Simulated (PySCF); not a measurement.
C4H9B.
Z-matrix (Å and degrees, PBE0-D3(BJ)/def2-SVP geometry), rows numbered from 1:
```
C 
C   1  1.3484
C   2  1.5036  1  121.23
B   2  1.5583  1  117.27  3   179.45
C   4  1.5639  2  124.45  1   179.84
H   1  1.0978  2  122.47  3    -0.03
H   1  1.0942  2  120.79  3  -179.96
H   3  1.1027  2  110.98  1   118.79
H   3  1.1006  2  112.46  1    -2.17
H   3  1.1024  2  111.16  1  -123.40
H   4  1.2159  2  116.99  1     1.66
H   5  1.1023  4  111.87  2   138.22
H   5  1.0998  4  115.80  2    11.98
H   5  1.1079  4  106.74  2  -107.70
```

Computed with PySCF at PBE0/pcSseg-1 and PBE0/def2-SVPD, non-relativistic, on one gas-phase PBE0-D3(BJ)/def2-SVP geometry that isn't relaxed in the solvent. The solvent is an IEF-PCM continuum (cavity from Bondi-type radii × 1.2). Specific hydrogen bonds and non-electrostatic terms are outside this model.

Gas phase at PBE0/pcSseg-1: HOMO -7.71 eV, LUMO -1.49 eV, dipole 0.67 D.

Problem. What does the continuum do to the energy, the frontier levels and the dipole at PBE0/pcSseg-1 in dichloromethane and water?

Solution. 
```csv
solvent,ε,E(solvent) − E(gas) (kcal/mol),polarisation term (kcal/mol),distortion of the solute (kcal/mol),HOMO (eV),LUMO (eV),dipole (D)
dichloromethane,8.93,-1.19,-1.28,0.09,-7.67,-1.47,0.86
water,78.36,-1.43,-1.55,0.12,-7.68,-1.47,0.90
```

Polarisation term: ½ Σ q·V over the induced surface charges. Distortion: the rise of the solute's own energy as its density leaves the gas-phase optimum. From dichloromethane to water the lowering changes by a factor 1.19, Onsager's factor (ε − 1)/(2ε + 1) by 1.17 and ε itself by 8.8.

Problem. Which Hirshfeld charges (PBE0/pcSseg-1) respond most in dichloromethane (means over atoms taken as equivalent)?

Solution. 
| atoms | environment | gas (e) | solvent (e) | change |
| --- | --- | --- | --- | --- |
| H11 | B–H hydrogen | -0.070 | -0.075 | -0.005 |
| H6 | vinylic hydrogen | +0.045 | +0.050 | +0.005 |
| C1 | terminal =CH2 carbon | -0.065 | -0.069 | -0.004 |
| C2 | fully substituted alkene carbon | -0.062 | -0.065 | -0.003 |
| B4 | three-coordinate boron | +0.155 | +0.152 | -0.003 |
| H8/H9/H10 | methyl hydrogen | +0.043 | +0.045 | +0.002 |
| H12/H13/H14 | methyl hydrogen | +0.044 | +0.046 | +0.002 |
| C5 | sp3 carbon bound to boron | -0.193 | -0.195 | -0.002 |
| C3 | allylic carbon | -0.116 | -0.118 | -0.002 |
| H7 | vinylic hydrogen | +0.047 | +0.048 | +0.001 |

Gas phase at PBE0/def2-SVPD: HOMO -7.72 eV, LUMO -1.52 eV, dipole 0.70 D.

Problem. What does the continuum do to the energy, the frontier levels and the dipole at PBE0/def2-SVPD in dichloromethane?

Solution. 
```tsv
solvent	ε	E(solvent) − E(gas) (kcal/mol)	polarisation term (kcal/mol)	distortion of the solute (kcal/mol)	HOMO (eV)	LUMO (eV)	dipole (D)
dichloromethane	8.93	-1.21	-1.32	0.11	-7.68	-1.49	0.91
```

Problem. How does the static polarisability (PBE0/def2-SVPD, frozen core, with the continuum's full static response) change?

Solution. 
```json
{"medium": "gas", "isotropic (au)": "66.5", "principal values (au)": "48.7, 66.6, 84.1", "⟨r²⟩ of the electrons (bohr²)": "535.5"}
{"medium": "dichloromethane", "isotropic (au)": "86.0", "principal values (au)": "63.5, 85.0, 109.4", "⟨r²⟩ of the electrons (bohr²)": "535.2"}
```

The isotropic value in dichloromethane is 1.29 times the gas-phase one; no cavity-field correction is applied. ⟨r²⟩ is taken about the centre of nuclear charge.

The run took 7.8 s of wall time on Arm Neoverse V2, one thread, shared host with 96 logical CPUs at a one-minute load of 32, and the process peaked at 0.74 GiB of memory. This is the whole shielding run at PBE0/pcSseg-1 in water, SCF included.
